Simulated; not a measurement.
The numbers below are computed, except where a source is named.
All-electron atom: the ytterbium ion Yb2+ in [Xe] 4f14. Level of theory: scalar-relativistic Kohn-Sham, LDA (Slater exchange, Perdew-Wang correlation), spin-unpolarised, spherical densities, finite nucleus; Fermi nuclear charge, rms radius 5.3108 fm (a radial shooting solver on a logarithmic mesh with Libxc functionals).

Normalised radial functions P(r) = r R(r), r in bohr:

r               4d       5s
0.0007158   0.0000   0.0405
0.0008333   0.0000   0.0458
0.0009701   0.0000   0.0516
0.001129    0.0000   0.0581
0.001315    0.0000   0.0652
0.001531    0.0000   0.0731
0.001782    0.0001   0.0816
0.002074    0.0001   0.0908
0.002415    0.0002   0.1006
0.002811    0.0002   0.1110
0.003273    0.0003   0.1217
0.00381     0.0005   0.1324
0.004436    0.0008   0.1429
0.005164    0.0012   0.1527
0.006011    0.0018   0.1611
0.006998    0.0027   0.1673
0.008082    0.0040   0.1702
0.009409    0.0060   0.1692
0.01095     0.0089   0.1625
0.01275     0.0133   0.1489
0.01485     0.0197   0.1269
0.01728     0.0289   0.0955
0.02012     0.0422   0.0541
0.02342     0.0610   0.0031
0.02727     0.0872  -0.0558
0.03174     0.1230  -0.1189
0.03695     0.1709  -0.1803
0.04302     0.2332  -0.2319
0.05008     0.3117  -0.2634
0.0583      0.4064  -0.2642
0.06788     0.5146  -0.2251
0.07902     0.6295  -0.1421
0.09199     0.7384  -0.0196
0.1071      0.8227   0.1262
0.1247      0.8580   0.2667
0.1451      0.8176   0.3646
0.169       0.6785   0.3822
0.1967      0.4289   0.2953
0.229       0.0770   0.1065
0.2666     -0.3437  -0.1459
0.3103     -0.7760  -0.3917
0.3613     -1.1493  -0.5475
0.4206     -1.3988  -0.5462
0.4896     -1.4860  -0.3651
0.57       -1.4115  -0.0385
0.6636     -1.2115   0.3545
0.7725     -0.9433   0.7180
0.8994     -0.6660   0.9712
1.039      -0.4360   1.0703
1.209      -0.2509   1.0281
1.408      -0.1283   0.8728
1.639      -0.0575   0.6606
1.908      -0.0223   0.4460
2.221      -0.0073   0.2669
2.586      -0.0020   0.1400
3.01       -0.0004   0.0634
3.504      -0.0001   0.0243
4.079      0.0000   0.0077
4.749      0.0000   0.0019
5.529      0.0000   0.0004
6.436      0.0000   0.0001
7.493      0.0000   0.0000
8.723      0.0000   0.0000
10.15      0.0000   0.0000

4d: eigenvalue -192.47 eV, 1 radial node at r = 0.236 bohr, <r> = 0.560 bohr, 90 % of the charge inside 0.844 bohr. 5s: eigenvalue -69.993 eV, 4 radial nodes at r = 0.0236, 0.0940, 0.245, 0.579 bohr, <r> = 1.21 bohr, 90 % of the charge inside 1.75 bohr.

Timing: the calculation behind this took 8.8 s of wall time on one thread (processor not recorded).
